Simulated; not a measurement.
Consider the ligand exchange at the Si–C bond: `CC[SiH2][AlH2]` + HCl → `[AlH2][SiH2]Cl` + ethane.

Program: an electronic-structure code. Geometries: PBE0-D4/def2-TZVP. ΔE: electronic, gas phase. CBS: MP2 limit from def2 TZ/QZ plus the TZ coupled-cluster correction, frozen cores. This one scheme is used for every species. Functionals use def2-TZVPP. B3LYP here is the variant with VWN-RPA as its local correlation; programs differ in this. One conformer a species, not always the lowest.

| level | ΔE (kJ/mol) | difference from CCSD(T)/CBS |
| --- | --- | --- |
| r2SCAN-D4 | -105.2 | -2.4 |
| B3LYP-D4 | -106.0 | -3.2 |
| B2PLYP | -109.3 | -6.5 |
| PBE | -103.4 | -0.6 |
| HF/def2-TZVPP | -122.7 | -19.9 |
| SCS-MP2/def2-TZVPP | -105.2 | -2.4 |
| CCSD/def2-TZVPP | -101.1 | 1.7 |
| CCSD(T)/def2-TZVPP | -98.5 | 4.3 |
| HF/CBS(def2) | -123.2 | -20.4 |
| CCSD/CBS(def2) | -105.3 | -2.5 |
| CCSD(T)/CBS | -102.8 | 0 |

Largest T1 diagnostic among the species: 0.011.

The D4 term adds +6.4 kJ/mol with B3LYP and +3.8 kJ/mol with PBE0; it sums over pairs of atoms, weighted by their polarisabilities, and B3LYP, whose exchange is more repulsive, gets the larger term. In def2-TZVPP, CCSD(T) changes the Hartree–Fock value by +24.2 kJ/mol (the triples alone add +2.5 kJ/mol) and MP2 changes it by +20.1 kJ/mol.

CCSD(T)/CBS has its own doubt, a few kJ/mol and more with outer-core shells, so smaller differences from it don't rank the levels.

Wall times of runs on species here (2 to 13 atoms): PBE0-D4/def2-TZVPP single point (4 runs), 0.2 to 3.4 s each on 2 to 4 threads; PBE0-D4/def2-TZVP vibrational analysis (3 runs), 1.5 to 69 s each on 2 threads. The processor was Arm Neoverse V1 (where recorded). Some hosts were shared with other jobs. The program was a development build.
